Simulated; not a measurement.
Reactions of C$_{3}$H$_{7}$FSn, SMILES `C=[CH][SnH]([CH3])[F]`.

Computed with an electronic-structure code on PBE0-D4/def2-TZVP structures; ΔE is electronic, products minus reactants. CCSD(T)/CBS adds triple-zeta CCSD(T) − MP2 to the extrapolated MP2 energy (def2 sets, frozen cores). This one scheme is used for every species, atoms too. Functionals use def2-TZVPP. Open shells (•) are unrestricted, without spin–orbit coupling. Spin–orbit coupling would lower the free atoms: a little for C, F; strongly for Sn. Elements past krypton have def2 core potentials. Bonds to Sn are less sure, by a few kJ/mol each and by 10 to 20 or more in all where they break to atoms, as the def2 sets lack core-valence functions. One conformer a species, not always the lowest.

```
                                                        reaction  CCSD/CBS(def2) (kJ/mol)  r2SCAN-D4 (kJ/mol)  CCSD(T)/CBS(def2) (kJ/mol)
        `C=[CH][SnH]([CH3])[F]` + H₂ → `C=[CH][SnH2][CH3]` + H–F                       48                  59                          50
`C=[CH][SnH]([CH3])[F]` + H₂O → `[CH3][SnH]([OH])[F]` + ethylene                      -42                 -49                         -41
                `C=[CH][SnH]([CH3])[F]` → 3 C• + F• + 7 H• + Sn•                     4349                4393                        4415
             `C=[CH][SnH]([CH3])[F]` → `[CH3][Sn][F]` + ethylene                        6                   5                          11
  `C=[CH][SnH]([CH3])[F]` + `NCBO` → `COBCN` + `C=[CH][SnH2][F]`                      105                 102                         109
```

Largest T1 diagnostic: 0.015, for `[CH3][Sn][F]`.

Wall times of runs on species here (2 to 13 atoms): PBE0-D4/def2-TZVPP single point (11 runs), 0.05 to 2.6 s each; PBE0-D4/def2-TZVP vibrational analysis (9 runs), 0.15 s to 1.9 min each. They ran on 2 to 4 threads of various AMD EPYC, Arm Neoverse and Intel Xeon processors (where recorded). Some hosts were shared, so the times are rough. The program was a development build.
